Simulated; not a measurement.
Consider the cleavage of the Al–Al bond: `[CH3][AlH][AlH][F]` + HCl → `[CH3][AlH][Cl]` + `[F][AlH2]`.

Isolated molecules relaxed with PBE0-D4/def2-TZVP; ΔE leaves out vibrations. CCSD(T)/CBS is the MP2 limit (def2-TZVPP, def2-QZVPP) plus CCSD(T) − MP2 in def2-TZVPP, frozen cores. This one scheme is used for every species. Functionals use def2-TZVPP. Each species was taken in one conformer, which may not be the lowest.

| level | ΔE (eV) |
| --- | --- |
| LDA (SPW92) | -1.62 |
| r2SCAN0-D4 | -1.84 |
| SCS-MP2/def2-TZVPP | -1.87 |
| HF/def2-QZVPP | -1.94 |

Task: What does CCSD(T)/CBS give? (An estimate is asked.)

Result: the program gave: -1.79 eV. The listed levels differ from it by 0.17, -0.05, -0.08, -0.15 eV.

Largest T1 diagnostic among the species: 0.012.

In def2-TZVPP, CCSD(T) changes the Hartree–Fock value by +0.19 eV (the triples alone add +0.01 eV) and MP2 changes it by +0.04 eV. From PBE to PBE0 (25 % exact exchange), in def2-TZVPP and without D4, ΔE moves by −0.07 eV.

CCSD(T)/CBS has its own doubt, a few kJ/mol and more with outer-core shells, so smaller differences from it don't rank the levels.

Wall-clock times of runs on species here (2 to 9 atoms): PBE0-D4/def2-TZVPP single point (4 runs), 0.2 to 3.5 s each; PBE0-D4/def2-TZVP vibrational analysis (4 runs), 1.5 s to 2.3 min each. They ran on 2 to 4 threads of Arm Neoverse V1 or Arm Neoverse V2 (where recorded). Some hosts were shared, and the program was a development build.
